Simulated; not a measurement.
Zr IV, configuration [Ar] 3d10 4s1 4p6 4d1 5p1 (not the ground configuration).

Method: scalar-relativistic Kohn-Sham, B86b exchange with PBE correlation, spin-polarised, spherical densities, finite nucleus; open shells are filled with parallel spins first (spin-orbit coupling, left out, can overturn this in heavy ions); Fermi nuclear charge, rms radius 4.2694 fm; computed with a radial shooting solver on a logarithmic mesh with Libxc functionals.

Energy parts (hartree):
part                       energy
total                 -3595.10328
kinetic                3696.56933
electron-nucleus      -8606.81230
Hartree                1428.41948
exchange-correlation   -113.27978

Orbitals (lengths in bohr, moments of r in powers of bohr):
1s up: occ. 1; eigenvalue (hartree) -656.5685; <r^4> 8.869e-06
1s down: occ. 1; eigenvalue (hartree) -656.5605; <r^4> 8.869e-06
2s up: occ. 1; eigenvalue (hartree) -92.19178; <r^4> 0.001673
2s down: occ. 1; eigenvalue (hartree) -92.18155; <r^4> 0.001673
2p up: occ. 3; eigenvalue (hartree) -82.36525; <r^4> 0.001201
2p down: occ. 3; eigenvalue (hartree) -82.35563; <r^4> 0.001201
3s up: occ. 1; eigenvalue (hartree) -16.27847; <r^4> 0.09024
3s down: occ. 1; eigenvalue (hartree) -16.26592; <r^4> 0.09002
3p up: occ. 3; eigenvalue (hartree) -13.07638; <r^4> 0.1015
3p down: occ. 3; eigenvalue (hartree) -13.06285; <r^4> 0.1011
3d up: occ. 5; eigenvalue (hartree) -7.82246; <r^4> 0.1204
3d down: occ. 5; eigenvalue (hartree) -7.80649; <r^4> 0.1192
4s up: occ. 1; eigenvalue (hartree) -3.31529; <r^4> 3.714
4s down: occ. 0; eigenvalue (hartree) -3.23265; <r^4> 3.727
4p up: occ. 3; eigenvalue (hartree) -2.47072; <r^4> 5.795
4p down: occ. 3; eigenvalue (hartree) -2.38828; <r^4> 5.853
4d up: occ. 1; eigenvalue (hartree) -1.26843; <r^4> 19.26
4d down: occ. 0; eigenvalue (hartree) -1.19166; <r^4> 19.63
5p up: occ. 1; eigenvalue (hartree) -0.81060; <r^4> 181.7

The highest occupied level is 5p up at -22.057 eV. The configuration is held as typed, so some empty levels lie below it. Summed over all electrons, <r^2> = 32.60 bohr^2, which gives a Langevin (diamagnetic) susceptibility term of -25.8 x 10^-6 cm^3/mol. The spin density at the nucleus is 103.4 e/bohr^3 (1s 0.4, 2s 0.0, 3s 0.1, 4s 102.9). Spin moment in Bohr magnetons: 3. The density falls to 0.001 e/bohr^3 at r = 4.17 bohr.

Time and hardware: the calculation behind this took 0.29 s (wall time) on one thread (processor not recorded).
